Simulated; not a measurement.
F I, configuration 1s1 2s2 2p6 (not the ground configuration). Method: non-relativistic Kohn-Sham, BLYP, spin-polarised, spherical densities, point nucleus; open shells are filled with parallel spins first; computed with a radial shooting solver on a logarithmic mesh with Libxc functionals.

Local quantities along the radius. ELF = 1/(1 + alpha^2) is the electron localisation function; alpha = (tau - tau_W)/tau_unif compares the Pauli kinetic energy density with that of the uniform gas (summed over spins).

```
   r/bohr * ELF (the largest magnitude, 1, reaches the edge; | marks zero)
 0.007642 |                                                      *
 0.009409 |                                                      *
  0.01159 |                                                      *
  0.01426 |                                                      *
  0.01756 |                                                      *
  0.02162 |                                                      *
  0.02662 |                                                      *
  0.03278 |                                                      *
  0.04036 |                                                      *
  0.04969 |                                                      *
  0.06117 |                                                      *
  0.07532 |                                                      *
  0.09273 |                                                     *
   0.1142 |                                                    *
   0.1406 |                                                *
   0.1717 |                                     *
   0.2114 |                   *
   0.2603 |         *
   0.3204 |         *
   0.3945 |                  *
   0.4858 |                                 *
   0.5981 |                                          *
   0.7364 |                                             *
   0.9066 |                                              *
    1.116 |                                             *
    1.374 |                                         *
    1.692 |                                 *
    2.083 |                    *
    2.565 |        *
    3.158 | *
    3.888 *
```

On this mesh the ELF has minima near r = 0.29 bohr, which separate the shells, and maxima near 0.91 (0.86).

Self-consistent cycle (total energy in hartree, residual of the potential): 1: -74.612462, 2e+00; 2: -74.798490, 1e+00; 3: -74.932556, 8e-02; 4: -74.933025, 1e-02; 5: -74.933060, 2e-03; 6: -74.933060, 2e-03; 7: -74.933062, 2e-04; 8: -74.933062, 3e-04; 9: -74.933062, 4e-06; 10: -74.933062, 2e-06; 11: -74.933062, 4e-07; 12: -74.933062, 8e-09; 13: -74.933062, 1e-09.

Run time: the calculation behind this needed 0.13 s on one thread (processor not recorded).
